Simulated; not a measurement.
Isolated molecules relaxed with PBE0-D4/def2-TZVP; ΔE leaves out vibrations. CCSD(T)/CBS is the MP2 limit (def2-TZVPP, def2-QZVPP) plus CCSD(T) − MP2 in def2-TZVPP, frozen cores. This one scheme is used for every species. Functionals use def2-TZVPP. Each species was taken in one conformer, which may not be the lowest.

Consider the silylene formation by 1,1-elimination: `C[SiH](O)Cl` → CH₃OH + `[SiH]Cl`.

`C[SiH](O)Cl`:

Z-matrix (Å, degrees):
```
C
Si 1 1.852
H 1 1.092 2 110.4
H 1 1.093 2 110.2 3 119.9
H 1 1.093 2 111.1 3 -119.8
O 2 1.636 1 113.3 3 -178.2
Cl 2 2.066 1 107.5 3 60.3
H 2 1.477 1 112.9 3 -58.5
H 6 0.958 2 118.5 1 -65.6
```

CH₃OH:

```xyz
6

C    -0.267    0.210    0.107
O     0.628   -0.877    0.157
H    -0.912    0.134    0.983
H    -0.903    0.188   -0.787
H     0.248    1.178    0.147
H     1.206   -0.832   -0.607
```

`[SiH]Cl`:

```xyz
3

Si   -0.571    0.039    0.595
Cl   -0.146   -0.901   -1.209
H     0.717    0.862    0.614
```

Task: Is it downhill or uphill in electronic energy at CCSD(T)/CBS, and by how much? (Best estimate.)

Result: The calculation gave: Uphill: ΔE = +97.9 kcal/mol.

Task: What do these levels give: BLYP-D4, PBE0-D4, BHLYP, RPA@PBE/def2-TZVPP, HF/def2-TZVPP, CCSD/CBS(def2)? (Best estimate.)

Result: the program gave: BLYP-D4 90.0, PBE0-D4 97.7, BHLYP 96.0, RPA@PBE/def2-TZVPP 89.1, HF/def2-TZVPP 93.9, CCSD/CBS(def2) 97.4 kcal/mol.

Largest T1 diagnostic among the species: 0.013.

From BLYP to BHLYP (50 % exact exchange), in def2-TZVPP and without D4, ΔE moves by +10.5 kcal/mol. In def2-TZVPP, CCSD(T) changes the Hartree–Fock value by +2.0 kcal/mol (the triples alone add +0.4 kcal/mol) and MP2 changes it by +8.5 kcal/mol. Leaving LDA and LC-ωPBE aside and taking each functional with its dispersion term where it has one, the values, not all of them listed here, spread over 13.0 kcal/mol, from BLYP-D4 to r2SCAN0-D4. LDA lies +9.6 kcal/mol from PBE without D4.

Wall times of runs on species here (3 to 9 atoms): BLYP-D4/def2-TZVPP single point (3 runs), 1.2 to 2.9 s each; LC-wPBE/def2-TZVPP single point, 2.2 s; r2SCAN0-D4/def2-TZVPP single point (3 runs), 2.3 to 7.5 s each; CCSD(T)/def2-TZVPP single point (3 runs), 2.2 s to 1.9 min each; MP2/def2-QZVPP single point, 25 s; CCSD(T)/def2-QZVPP single point (2 runs), 16 to 87 s each. They ran on 2 threads (processor not recorded). The program was a development build.
